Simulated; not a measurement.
Frontier orbitals of CH₈O₂Si₂, SMILES `C[SiH](O)O[SiH3]`.

| atom | x (Å) | y (Å) | z (Å) |
| --- | --- | --- | --- |
| C1 | 1.402 | -1.622 | 0.217 |
| Si2 | 0.338 | -0.384 | -0.660 |
| O3 | 1.224 | 0.756 | -1.445 |
| O4 | -0.637 | 0.297 | 0.465 |
| Si5 | -1.869 | 1.353 | 0.669 |
| H6 | 2.003 | -1.142 | 0.996 |
| H7 | 2.079 | -2.118 | -0.481 |
| H8 | 0.785 | -2.385 | 0.698 |
| H9 | -0.494 | -0.991 | -1.724 |
| H10 | 1.911 | 1.213 | -0.957 |
| H11 | -1.342 | 2.737 | 0.793 |
| H12 | -2.592 | 0.993 | 1.913 |
| H13 | -2.808 | 1.293 | -0.483 |

Total charge 0; spin multiplicity 1. The geometry is a stationary point of PBE0-D4/def2-TZVP. It is one conformer, not always the lowest. Basis def2-TZVPP.

Orbital energies of one run (eV). Highest occupied ones, from the top: -7.01, -7.23, -7.50, -8.07, -8.55, -9.18, -9.44, -9.68, -9.95, -10.26, -11.23, -13.17, -14.23, -17.18. Empty: -0.51, 0.04, 0.62, 1.03, 1.07, 1.28.

(1) Which functional gave them?
A. BLYP
B. BHLYP
C. ωB97M-V
D. ωB97X-V

## Answers

(1) A. HOMO energies: BLYP -7.01, ωB97M-V -10.78, ωB97X-V -10.93, BHLYP -9.85 eV.

Wall-clock times of runs on this molecule (13 atoms): PBE0-D4/def2-TZVPP single point, 4.1 s; B97M-V/def2-TZVPP single point, 12 s; wB97M-V/def2-TZVPP single point, 16 s; PBE0-D4/def2-TZVP vibrational analysis, 3.4 min. They ran on 4 threads of Arm Neoverse V1. The hosts were shared with other jobs. The program was a development build.
